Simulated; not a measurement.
Results of a calculation; reference values are marked as such.
Isoelectronic series with 11 electrons, all held in the configuration [Ne] 3s1, which need not be the ground one along the series. Code: a radial shooting solver on a logarithmic mesh with Libxc functionals. Model: non-relativistic Kohn-Sham, LDA (Slater exchange, Perdew-Wang correlation), spin-polarised, spherical densities, point nucleus; open shells are filled with parallel spins first (spin-orbit coupling, left out, can overturn this in heavy ions). Total energies (hartree) and orbital eigenvalues (Ry):

| ion | E (hartree) | 3s up | 2p down | 2p up | 2s down |
|---|---|---|---|---|---|
| S5+ | -389.80625 | -6.00676 | -17.35477 | -17.38702 | -21.22193 |
| Sc10+ | -721.14957 | -17.56928 | -45.36061 | -45.41684 | -51.12206 |
| Fe15+ | -1155.31940 | -34.73256 | -85.92116 | -86.00069 | -93.58413 |
| Ga20+ | -1692.28479 | -57.46882 | -139.0035 | -139.1061 | -148.5704 |
| Kr25+ | -2332.03544 | -85.76912 | -204.5967 | -204.7223 | -216.0686 |
| Nb30+ | -3074.56714 | -119.6297 | -282.6960 | -282.8445 | -296.0734 |
| Pd35+ | -3919.87797 | -159.0487 | -373.2989 | -373.4703 | -388.5821 |
| Sb40+ | -4867.96696 | -204.0251 | -476.4043 | -476.5986 | -493.5934 |
| Ba45+ | -5918.8336 | -254.5583 | -592.0113 | -592.2285 | -611.1063 |
| Pm50+ | -7072.4777 | -310.6479 | -720.1194 | -720.3595 | -741.1205 |
| Dy55+ | -8328.8991 | -372.2937 | -860.7283 | -860.9913 | -883.6355 |
| Lu60+ | -9688.0977 | -439.4956 | -1013.838 | -1014.124 | -1038.651 |
| Os65+ | -11150.0736 | -512.2533 | -1179.448 | -1179.757 | -1206.167 |
| Tl70+ | -12714.8266 | -590.5668 | -1357.558 | -1357.890 | -1386.184 |
| Rn75+ | -14382.3569 | -674.4361 | -1548.169 | -1548.523 | -1578.700 |
| Pa80+ | -16152.6644 | -763.8612 | -1751.279 | -1751.657 | -1783.717 |
| Cm85+ | -18025.7492 | -858.8419 | -1966.890 | -1967.291 | -2001.234 |
| Md90+ | -20001.6113 | -959.3782 | -2195.001 | -2195.425 | -2231.251 |
| Sg95+ | -22080.2507 | -1065.470 | -2435.612 | -2436.059 | -2473.769 |
| Rg100+ | -24261.6675 | -1177.118 | -2688.724 | -2689.193 | -2728.786 |

Time and hardware: 20 timed runs behind this took 0.1 to 0.12 s of wall time each (median 0.11 s), on one thread (processor not recorded).
